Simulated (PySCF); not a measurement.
PySCF input (M06-2X/def2-TZVPD):

```python
from pyscf import gto, scf, dft

mol = gto.M(
    atom='''
    Mg    1.07465477    0.19135820    0.12472361
    Br   -0.32716292    1.64158889   -1.35875099
    Br   -0.04129015   -1.70719742    1.31598861
    ''',
    basis='def2-tzvpd',
    charge=-1,
    spin=1,
    verbose=4,
)

mf = dft.UKS(mol, xc='m062x').density_fit(auxbasis='def2-universal-jkfit')
mf.grids.level = 4
mf.conv_tol = 1e-9
mf.max_cycle = 100
mf.max_memory = 1500
mf.kernel()
if not mf.converged:
    mf = mf.newton()
    mf.kernel(mf.make_rdm1())
for _ in range(2):
    mo, _, stable, _ = mf.stability(return_status=True)
    if stable:
        break
    mf.kernel(mf.make_rdm1(mo, mf.mo_occ))
mf.analyze()
```

End of the output:

```
Extra cycle  E= -5348.65172955317  delta_E= -2.73e-11  |g|= 2.28e-06  |ddm|= 5.23e-05
converged SCF energy = -5348.65172955317  <S^2> = 0.75142575  2S+1 = 2.0014252
uhf_internal: lowest eigs of H = [0.17531471 0.19356373 0.19806854]
<class 'pyscf.df.df_jk.DFUKS'> wavefunction is stable in the internal stability analysis
**** SCF Summaries ****
Total Energy =                       -5348.651729553171208
Nuclear Repulsion Energy =             328.450454077946404
One-electron Energy =                -8117.308065781412552
Two-electron Energy =                 2440.205882150295110
Two-electron Coulomb Energy =         2639.740734796190281
DFT Exchange-Correlation Energy =     -199.534852645895143
HOMO-LUMO gap [eV] =                     0.904587843498776
**** MO energy ****
                             alpha | beta                alpha | beta
MO #1   energy= -485.173309049043  | -485.172978618341  occ= 1 | 1
MO #2   energy= -485.173298672224  | -485.172968211606  occ= 1 | 1
MO #3   energy= -63.1584749735952  | -63.1582712750876  occ= 1 | 1
MO #4   energy= -63.158465666842   | -63.1582619828018  occ= 1 | 1
MO #5   energy= -56.9767985142633  | -56.9763096426038  occ= 1 | 1
MO #6   energy= -56.9767845150359  | -56.9762959760922  occ= 1 | 1
MO #7   energy= -56.9762370356294  | -56.9761394048926  occ= 1 | 1
MO #8   energy= -56.9762275740703  | -56.976129983309   occ= 1 | 1
MO #9   energy= -56.9761684361302  | -56.9760090517546  occ= 1 | 1
MO #10  energy= -56.9761588900549  | -56.9759995783403  occ= 1 | 1
MO #11  energy= -47.4410622947129  | -47.4384694797777  occ= 1 | 1
MO #12  energy= -8.82385198215682  | -8.82335486937433  occ= 1 | 1
MO #13  energy= -8.82384445064725  | -8.82334714032319  occ= 1 | 1
MO #14  energy= -6.64350548859321  | -6.64250421889077  occ= 1 | 1
MO #15  energy= -6.64349873919514  | -6.64249730345686  occ= 1 | 1
MO #16  energy= -6.64166343404467  | -6.64145586339764  occ= 1 | 1
MO #17  energy= -6.64165559806819  | -6.64144785505809  occ= 1 | 1
MO #18  energy= -6.64140016905913  | -6.64107174929384  occ= 1 | 1
MO #19  energy= -6.64139369120541  | -6.64106510169862  occ= 1 | 1
MO #20  energy= -3.18925240567859  | -3.18539029610337  occ= 1 | 1
MO #21  energy= -2.67703585058093  | -2.67653019865303  occ= 1 | 1
MO #22  energy= -2.67703020077797  | -2.67652282207154  occ= 1 | 1
MO #23  energy= -2.67649875876615  | -2.67610210896277  occ= 1 | 1
MO #24  energy= -2.67648072218823  | -2.67608336191241  occ= 1 | 1
MO #25  energy= -2.67622720648662  | -2.67577765699894  occ= 1 | 1
MO #26  energy= -2.67621864862447  | -2.67576811278545  occ= 1 | 1
MO #27  energy= -2.67474410350852  | -2.67459086620462  occ= 1 | 1
MO #28  energy= -2.67473594034182  | -2.67458291637691  occ= 1 | 1
MO #29  energy= -2.67473181177007  | -2.6745728068923   occ= 1 | 1
MO #30  energy= -2.6747274262231   | -2.67456805938233  occ= 1 | 1
MO #31  energy= -1.87965478235627  | -1.87890450319856  occ= 1 | 1
MO #32  energy= -1.87960744253702  | -1.87755807931047  occ= 1 | 1
MO #33  energy= -1.8785336650004   | -1.8761732283435   occ= 1 | 1
MO #34  energy= -0.65104641358422  | -0.646989283686846 occ= 1 | 1
MO #35  energy= -0.647900029648023 | -0.643909431599212 occ= 1 | 1
MO #36  energy= -0.232136366523502 | -0.222679372103602 occ= 1 | 1
MO #37  energy= -0.200831528242731 | -0.193313214283185 occ= 1 | 1
MO #38  energy= -0.182893369404444 | -0.179889823654063 occ= 1 | 1
MO #39  energy= -0.181556739873964 | -0.17972007793143  occ= 1 | 1
MO #40  energy= -0.174752120393687 | -0.173657523800806 occ= 1 | 1
MO #41  energy= -0.16992704996912  | -0.168523078235106 occ= 1 | 1
MO #42  energy= -0.0361137368320312 | -0.00287074645903385 occ= 1 | 0
MO #43  energy= 0.12008640936629   | 0.0718872914006203 occ= 0 | 0
MO #44  energy= 0.120916189424516  | 0.114754611887873  occ= 0 | 0
MO #45  energy= 0.126549802451717  | 0.116900666924036  occ= 0 | 0
MO #46  energy= 0.153324239831013  | 0.137476012125354  occ= 0 | 0
MO #47  energy= 0.158350597248166  | 0.144246230530586  occ= 0 | 0
MO #48  energy= 0.160117637460293  | 0.151123876368309  occ= 0 | 0
MO #49  energy= 0.164663484965699  | 0.156289502602438  occ= 0 | 0
MO #50  energy= 0.167898811848112  | 0.16289026786065   occ= 0 | 0
MO #51  energy= 0.178934344450537  | 0.168697614303905  occ= 0 | 0
MO #52  energy= 0.192338107576819  | 0.174335547952535  occ= 0 | 0
MO #53  energy= 0.211903307722181  | 0.207195593951552  occ= 0 | 0
MO #54  energy= 0.239915892815594  | 0.225263492841629  occ= 0 | 0
MO #55  energy= 0.241305877218971  | 0.226982975151949  occ= 0 | 0
MO #56  energy= 0.265061056437554  | 0.231801594595407  occ= 0 | 0
MO #57  energy= 0.269144271395269  | 0.254416705170867  occ= 0 | 0
MO #58  energy= 0.28817965961621   | 0.255769471735628  occ= 0 | 0
MO #59  energy= 0.295420949644458  | 0.259198554378102  occ= 0 | 0
MO #60  energy= 0.315588970667738  | 0.290916221663751  occ= 0 | 0
MO #61  energy= 0.324985513428979  | 0.293503566906424  occ= 0 | 0
MO #62  energy= 0.334441394911534  | 0.306240954994663  occ= 0 | 0
MO #63  energy= 0.3357539322246    | 0.312209541205128  occ= 0 | 0
MO #64  energy= 0.341270063154468  | 0.324480844235572  occ= 0 | 0
MO #65  energy= 0.349079899362832  | 0.337207972544564  occ= 0 | 0
MO #66  energy= 0.368515517640103  | 0.341975903071775  occ= 0 | 0
MO #67  energy= 0.380869196793128  | 0.350648234548176  occ= 0 | 0
MO #68  energy= 0.389755472505959  | 0.350657934750106  occ= 0 | 0
MO #69  energy= 0.390943100776884  | 0.357171619614955  occ= 0 | 0
MO #70  energy= 0.395340294439748  | 0.360277840487619  occ= 0 | 0
MO #71  energy= 0.408946995676402  | 0.376135452600742  occ= 0 | 0
MO #72  energy= 0.459920059863271  | 0.419300255567386  occ= 0 | 0
MO #73  energy= 0.487156723913681  | 0.439710597799735  occ= 0 | 0
MO #74  energy= 0.506651489382862  | 0.464295302248207  occ= 0 | 0
MO #75  energy= 0.517877227617335  | 0.509281255599099  occ= 0 | 0
MO #76  energy= 0.585003971093665  | 0.56285480588779   occ= 0 | 0
MO #77  energy= 0.589010075024366  | 0.580022960848881  occ= 0 | 0
MO #78  energy= 0.595290172912917  | 0.581793924937503  occ= 0 | 0
MO #79  energy= 0.599393111307052  | 0.586488503201309  occ= 0 | 0
MO #80  energy= 0.617604480334322  | 0.606183649244757  occ= 0 | 0
MO #81  energy= 0.625856330034657  | 0.612525831321921  occ= 0 | 0
MO #82  energy= 0.643888538958336  | 0.61406594510082   occ= 0 | 0
MO #83  energy= 0.64527819943844   | 0.63199004719565   occ= 0 | 0
MO #84  energy= 0.662054421901271  | 0.638600112095706  occ= 0 | 0
MO #85  energy= 0.670845091697504  | 0.66216689743229   occ= 0 | 0
MO #86  energy= 0.67179257544979   | 0.666382132323308  occ= 0 | 0
MO #87  energy= 0.673810552837719  | 0.670959577577439  occ= 0 | 0
MO #88  energy= 0.699635208763376  | 0.680462726868091  occ= 0 | 0
MO #89  energy= 0.703190231577168  | 0.696827811123162  occ= 0 | 0
MO #90  energy= 0.757609264175549  | 0.7345314249637    occ= 0 | 0
MO #91  energy= 0.792652617005974  | 0.772472893561729  occ= 0 | 0
MO #92  energy= 0.796661780401377  | 0.786148071210238  occ= 0 | 0
MO #93  energy= 0.82659043815523   | 0.821350119269094  occ= 0 | 0
MO #94  energy= 0.835874639417612  | 0.843223049958718  occ= 0 | 0
MO #95  energy= 0.892999077000312  | 0.879575728585613  occ= 0 | 0
MO #96  energy= 0.934727924252808  | 0.928913128325076  occ= 0 | 0
MO #97  energy= 1.16226970480897   | 1.16190702115827   occ= 0 | 0
MO #98  energy= 1.21069807519269   | 1.20998544691047   occ= 0 | 0
MO #99  energy= 1.70657502301719   | 1.70432811781181   occ= 0 | 0
MO #100 energy= 1.71924310944466   | 1.71664688803227   occ= 0 | 0
MO #101 energy= 1.72260700469636   | 1.72158246731622   occ= 0 | 0
MO #102 energy= 1.72746779374884   | 1.72635870379853   occ= 0 | 0
MO #103 energy= 1.73016701156397   | 1.72861772129246   occ= 0 | 0
MO #104 energy= 1.73181693026521   | 1.73076759380519   occ= 0 | 0
[...]
```
